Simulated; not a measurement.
Nudged elastic band run: CH$_{5}$FGe

Input:

```yaml
crystal:
  periodic: [false, false, false]
  atoms:
    - { symbol: Ge, position_ang: [0.216225, 0.030636, 0.047771] }
    - { symbol: F, position_ang: [-0.019895, -0.079705, 1.795403] }
    - { symbol: H, position_ang: [1.745169, 0.197111, -0.168294] }
    - { symbol: C, position_ang: [-0.803707, 1.574703, -0.574529] }
    - { symbol: H, position_ang: [-1.881696, 1.430189, -0.368277] }
    - { symbol: H, position_ang: [-0.458442, 2.491668, -0.059208] }
    - { symbol: H, position_ang: [-0.663232, 1.704675, -1.666389] }
    - { symbol: H, position_ang: [-0.305024, -1.308879, -0.540377] }
basis:
  gaussian: { orbitals: def2-SVP }
hamiltonian:
  xc: pbe
  dispersion: d4
neb:
  order_check: false
  images: 7
  f_tol: 0.05
  max_iterations: 60
  final_atoms:
    - { symbol: Ge, position_ang: [0.04072904, -0.21924027, -0.69722608] }
    - { symbol: F, position_ang: [1.33096877, 0.26535145, 1.25066425] }
    - { symbol: H, position_ang: [1.97139638, -0.09727577, 0.64811492] }
    - { symbol: C, position_ang: [-0.94344789, 1.52957017, -0.71416004] }
    - { symbol: H, position_ang: [-1.88537407, 1.39169594, -1.28942762] }
    - { symbol: H, position_ang: [-1.23539022, 1.82711496, 0.31438305] }
    - { symbol: H, position_ang: [-0.35755712, 2.34219958, -1.1850103] }
    - { symbol: H, position_ang: [-1.09192689, -0.99901806, 0.13876183] }
  initial_path:
    images:
      - { positions_ang: [[0.216225, 0.030636, 0.047771], [-0.019895, -0.079705, 1.795403], [1.745169, 0.197111, -0.168294], [-0.803707, 1.574703, -0.574529], [-1.881696, 1.430189, -0.368277], [-0.458442, 2.491668, -0.059208], [-0.663232, 1.704675, -1.666389], [-0.305024, -1.308879, -0.540377]] }
      - { positions_ang: [[0.1597821, 0.02270124, 0.03800993], [0.25546198, -0.05848984, 1.7314537], [1.73186918, 0.14276063, -0.02181338], [-0.83143244, 1.58159094, -0.59576711], [-1.90450231, 1.4128578, -0.49902007], [-0.56328411, 2.46819913, -0.01598751], [-0.59907454, 1.76799424, -1.64480926], [-0.41942187, -1.29721613, -0.5259663]] }
      - { positions_ang: [[0.10333921, 0.01476648, 0.02824887], [0.53081897, -0.03727468, 1.6675044], [1.71856935, 0.08841026, 0.12466724], [-0.85915787, 1.58847887, -0.61700523], [-1.92730863, 1.3955266, -0.62976315], [-0.66812622, 2.44473025, 0.02723297], [-0.53491708, 1.83131348, -1.62322952], [-0.53381973, -1.28555326, -0.51155559]] }
      - { positions_ang: [[0.04689631, 0.00683172, 0.0184878], [0.80617595, -0.01605952, 1.60355511], [1.70526953, 0.03405989, 0.27114787], [-0.88688331, 1.59536681, -0.63824334], [-1.95011494, 1.3781954, -0.76050622], [-0.77296832, 2.42126138, 0.07045346], [-0.47075962, 1.89463271, -1.60164978], [-0.6482176, -1.27389038, -0.49714489]] }
      - { positions_ang: [[-0.00954659, -0.00110305, 0.00872673], [1.08153294, 0.00515564, 1.53960581], [1.69196971, -0.02029048, 0.41762849], [-0.91460875, 1.60225474, -0.65948146], [-1.97292125, 1.3608642, -0.89124929], [-0.87781043, 2.3977925, 0.11367395], [-0.40660216, 1.95795195, -1.58007004], [-0.76261547, -1.26222751, -0.48273418]] }
      - { positions_ang: [[0.00302232, -0.05563735, -0.16776147], [1.1438919, 0.07020459, 1.46737042], [1.76182637, -0.0395368, 0.4752501], [-0.92181853, 1.5840836, -0.67315111], [-1.95103445, 1.36857213, -0.99079388], [-0.96720538, 2.25512312, 0.16385122], [-0.3943409, 2.05401386, -1.48130511], [-0.84494332, -1.19642515, -0.32736018]] }
      - { positions_ang: [[0.01559123, -0.11017166, -0.34424968], [1.20625085, 0.13525354, 1.39513503], [1.83168304, -0.05878313, 0.53287171], [-0.92902832, 1.56591246, -0.68682075], [-1.92914766, 1.37628007, -1.09033846], [-1.05660033, 2.11245373, 0.2140285], [-0.38207964, 2.15007576, -1.38254017], [-0.92727118, -1.13062278, -0.17198618]] }
      - { positions_ang: [[0.02816014, -0.16470596, -0.52073788], [1.26860981, 0.2003025, 1.32289964], [1.90153971, -0.07802945, 0.59049331], [-0.93623811, 1.54774132, -0.7004904], [-1.90726086, 1.383988, -1.18988304], [-1.14599528, 1.96978435, 0.26420577], [-0.36981838, 2.24613767, -1.28377524], [-1.00959903, -1.06482042, -0.01661217]] }
      - { positions_ang: [[0.04072904, -0.21924027, -0.69722608], [1.33096877, 0.26535145, 1.25066425], [1.97139638, -0.09727577, 0.64811492], [-0.94344789, 1.52957017, -0.71416004], [-1.88537407, 1.39169594, -1.28942762], [-1.23539022, 1.82711496, 0.31438305], [-0.35755712, 2.34219958, -1.1850103], [-1.09192689, -0.99901806, 0.13876183]] }
```

Run as:

```bash
$ dft run input.yaml --threads 2 --pin off --max-ram 3072MiB --backend cpu --events-out ev --progress --plain --runs-dir out
```

Output, in part (warnings, iteration lines, the closing report on the highest movable image, with atoms numbered from 0):

```
NEB end point (image 0): max|allowed force component| = 3.435e-3 eV/Å (the criterion of neb.relax_end_points is 1.000e-2)
NEB end point (image 8): max|allowed force component| = 1.800e-2 eV/Å (the criterion of neb.relax_end_points is 1.000e-2)
NEB iter   1: max|band force component| = 4.395e0 eV/Å  barrier→ = 3.4993 eV  barrier← = 1.5105 eV  Δτ_max = 0.2000 Å  (229 SCF iters)
NEB iter   2: max|band force component| = 2.189e0 eV/Å  barrier→ = 2.5797 eV  barrier← = 0.5910 eV  Δτ_max = 0.2000 Å  (218 SCF iters)
NEB iter   3: max|band force component| = 1.518e0 eV/Å  barrier→ = 2.4286 eV  barrier← = 0.4398 eV  Δτ_max = 0.1878 Å  (205 SCF iters)
NEB iter   4: max|band force component| = 5.192e-1 eV/Å  barrier→ = 2.3795 eV  barrier← = 0.3907 eV  Δτ_max = 0.1543 Å  (204 SCF iters)
NEB iter   5: max|band force component| = 7.113e-1 eV/Å  barrier→ = 2.3604 eV  barrier← = 0.3716 eV  Δτ_max = 0.0760 Å  (198 SCF iters)
NEB iter   6: max|band force component| = 3.625e-1 eV/Å  barrier→ = 2.3304 eV  barrier← = 0.3416 eV  CI = image 5  Δτ_max = 0.1521 Å  (186 SCF iters)
NEB iter   7: max|band force component| = 2.898e-1 eV/Å  barrier→ = 2.3767 eV  barrier← = 0.3879 eV  CI = image 5  Δτ_max = 0.0386 Å  (187 SCF iters)
NEB iter   8: max|band force component| = 7.481e-2 eV/Å  barrier→ = 2.3760 eV  barrier← = 0.3872 eV  CI = image 5  Δτ_max = 0.0169 Å  (180 SCF iters)
NEB iter   9: max|band force component| = 3.651e-2 eV/Å  barrier→ = 2.3749 eV  barrier← = 0.3861 eV  CI = image 5  Δτ_max = 0.0438 Å  (183 SCF iters)
NEB iter  10: max|band force component| = 2.125e-1 eV/Å  barrier→ = 2.3733 eV  barrier← = 0.3845 eV  CI = image 5  Δτ_max = 0.1052 Å  (28 SCF iters)
NEB iter  11: max|band force component| = 1.566e-1 eV/Å  barrier→ = 2.3708 eV  barrier← = 0.3820 eV  CI = image 5  Δτ_max = 0.1229 Å  (190 SCF iters)
NEB iter  12: max|band force component| = 9.394e-2 eV/Å  barrier→ = 2.3665 eV  barrier← = 0.3777 eV  CI = image 5  Δτ_max = 0.1532 Å  (192 SCF iters)
NEB iter  13: max|band force component| = 1.747e-1 eV/Å  barrier→ = 2.3612 eV  barrier← = 0.3724 eV  CI = image 5  Δτ_max = 0.0764 Å  (190 SCF iters)
NEB iter  14: max|band force component| = 9.580e-2 eV/Å  barrier→ = 2.3580 eV  barrier← = 0.3692 eV  CI = image 5  Δτ_max = 0.0765 Å  (186 SCF iters)
NEB iter  15: max|band force component| = 8.983e-2 eV/Å  barrier→ = 2.3555 eV  barrier← = 0.3667 eV  CI = image 5  Δτ_max = 0.0763 Å  (188 SCF iters)
NEB iter  16: max|band force component| = 1.460e-1 eV/Å  barrier→ = 2.3540 eV  barrier← = 0.3652 eV  CI = image 5  Δτ_max = 0.0382 Å  (189 SCF iters)
NEB iter  17: max|band force component| = 9.866e-2 eV/Å  barrier→ = 2.3534 eV  barrier← = 0.3646 eV  CI = image 5  Δτ_max = 0.0381 Å  (192 SCF iters)
NEB iter  18: max|band force component| = 6.644e-2 eV/Å  barrier→ = 2.3533 eV  barrier← = 0.3645 eV  CI = image 5  Δτ_max = 0.0382 Å  (192 SCF iters)
NEB iter  19: max|band force component| = 3.579e-2 eV/Å  barrier→ = 2.3532 eV  barrier← = 0.3644 eV  CI = image 5  Δτ_max = 0.0000 Å  (367 SCF iters)
Total energy: -60329.34907534 eV, -2217.0626858170 hartree
Atom 0 at     0.097680    -0.131481    -0.367762 Å, force     0.002152     0.001026    -0.004460 eV/Å
Atom 1 at     1.253573     0.323868     1.303371 Å, force    -0.001258    -0.000455     0.002685 eV/Å
Atom 2 at     1.657160    -0.159392     0.204665 Å, force    -0.000888     0.000481    -0.002107 eV/Å
Atom 3 at    -0.895263     1.544173    -0.686596 Å, force    -0.001522    -0.008557     0.008453 eV/Å
Atom 4 at    -1.716930     1.359349    -1.408500 Å, force    -0.000738    -0.000006    -0.003083 eV/Å
Atom 5 at    -1.347036     1.874832     0.271282 Å, force     0.000860     0.002268    -0.001202 eV/Å
Atom 6 at    -0.234514     2.339099    -1.079194 Å, force     0.001722     0.003098    -0.001723 eV/Å
Atom 7 at    -0.985273    -1.110049     0.228834 Å, force    -0.000328     0.002145     0.001437 eV/Å
Dipole moment:    -0.210912     0.070719    -0.314857 e Å
```

It converged. The band force fell under the threshold earlier too, but the program's further tests of the path sent the band on. Neighbouring images differ by up to 1.8 eV, so the band resolves the path poorly. A vibrational analysis at the climbing image gives one clearly imaginary mode, 1027i cm⁻¹: a first-order saddle point. The orbitals stay closed-shell, which can raise the energy where a bond breaks towards radicals; this wasn't checked here.

Final band (atoms are numbered from 1 in the order of the input):

```
image  path coordinate (Å)  energy (eV)  Ge1–F2 (Å)  Ge1–H3 (Å)  F2–H3 (Å)
    0                 0.00         0.00        1.77        1.55       2.65
    1                 0.81         0.02        1.77        1.55       2.65
    2                 1.62         0.03        1.77        1.55       2.65
    3                 2.44         0.04        1.77        1.56       2.72
    4                 3.24         0.54        1.79        1.53       2.14
    5                 4.05         2.35        2.08        1.66       1.27
    6                 4.34         2.10        2.25        1.90       1.01
    7                 4.64         2.00        2.38        2.21       0.96
    8                 4.94         1.99        2.39        2.36       0.95
```

Time of the run: 2 min on 2 threads of Arm Neoverse V2, with other jobs on the host, peak memory 0.12 GiB.
